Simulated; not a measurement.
Correlation energies from several functionals, in hartree. Species: He+ 1s1; Pm60+ 1s1; Bk4+ [Rn] 5f7; P4+ [Ne] 3s1; Li [He] 2s1. Method: non-relativistic Kohn-Sham, exchange-only B88, spin-polarised, spherical densities, point nucleus; computed with a radial shooting solver on a logarithmic mesh with Libxc functionals. Every spin shell is full or empty, so the densities are truly spherical. Functionals are evaluated on that one density, not self-consistently.

functional	He+	Pm60+	Bk4+	P4+	Li
PW92	-0.029382	-0.076103	-10.083	-0.93624	-0.15059
PZ	-0.029505	-0.077096	-10.087	-0.93338	-0.14996
Wigner	0	0	-4.9885	-0.55031	-0.10412
PBE	-0.0060707	-0.0059907	-6.0053	-0.40674	-0.050770
LYP	0	0	-5.1593	-0.46516	-0.053684
P86	0.0024152	-0.065836	-6.7299	-0.46361	-0.052066
PW91	-0.0072060	-0.012225	-6.4364	-0.45485	-0.056910
OP (B88)	0	0	-5.0856	-0.45194	-0.061847
revTPSS	0	0	-6.0447	-0.41738	-0.052029
SCAN	0	0	-6.0553	-0.40532	-0.045870
r2SCAN	0	0	-6.0648	-0.40916	-0.045914
B95	0	0	-7.5368	-0.49658	-0.053922
Tao-Mo	0	0	-5.8918	-0.36909	-0.034404

Run times: 5 timed runs behind this took 0.04 to 0.32 s of wall time each (median 0.07 s), on one thread (processor not recorded).
